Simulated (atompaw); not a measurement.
How hard is this U (Z = 92) PAW (atompaw) potential?

uranium, PAW, made with atompaw 4.2.0.5 (PBE, scalar-relativistic). Core [Xe] 4f14 5d10, reference 5f2 6s2 6p6 6d2 7s2 7p0. Waves: 6s (bound): rc 2.65 bohr; 7s (bound): rc 3.00 bohr; 6p (bound): rc 2.00 bohr; 7p (bound, empty): rc 2.70 bohr; 6d (bound): rc 3.00 bohr; 6d channel at 5.05 Ry: rc 3.00 bohr; 5f (bound): rc 1.60 bohr; 5f channel at 1.7 Ry: rc 1.60 bohr. Local part: bessel scheme, radius 2.80 bohr. Core correction: smooth core density matched at 2.20 bohr. Augmentation charge: besselshape compensation charge, radius 2.50 bohr; PAW radius 3.00 bohr; waves and projectors: custom rrkj gramschmidtortho.

The pseudo-atom Hamiltonian at the reference potential is diagonalised in spherical Bessel functions j_l(qr) that vanish at 20 bohr, with q² up to the cutoff. All-electron valence levels (Ry): 6s -3.7212, 7s -0.3375, 6p -1.8597, 7p -0.0897, 6d -0.2280, 5f -0.4662.

Problem. How do the lowest levels (Ry) of each channel move with the cutoff, and are there ghosts?

Solution.

```
cutoff (Ry)     s #1     s #2     p #1     p #2     d #1     f #1  Σ f·Δε (mRy)
          8  -3.7203  -0.3374  -1.8258  -0.0740  -0.2214   0.0968        1345.1
         12  -3.7208  -0.3375  -1.8483  -0.0833  -0.2279   0.0966        1195.7
         21  -3.7212  -0.3375  -1.8595  -0.0896  -0.2280   0.0885        1111.4
         30  -3.7212  -0.3375  -1.8596  -0.0896  -0.2280  -0.2641         405.2
         45  -3.7212  -0.3375  -1.8597  -0.0897  -0.2281  -0.4579          17.0
         55  -3.7212  -0.3375  -1.8597  -0.0897  -0.2281  -0.4649           3.1
         80  -3.7212  -0.3375  -1.8598  -0.0897  -0.2281  -0.4660           0.7
        100  -3.7212  -0.3375  -1.8598  -0.0897  -0.2281  -0.4661           0.4
        400  -3.7212  -0.3375  -1.8598  -0.0897  -0.2281  -0.4663           0.0
```

Result: no extra level below or beside the all-electron valence levels (s, p, d, f tested); 10 mRy is reached at 50 Ry and 1 mRy at 80 Ry.

Time and hardware: the atompaw run behind this took 28 s of wall time on one thread (processor not recorded).
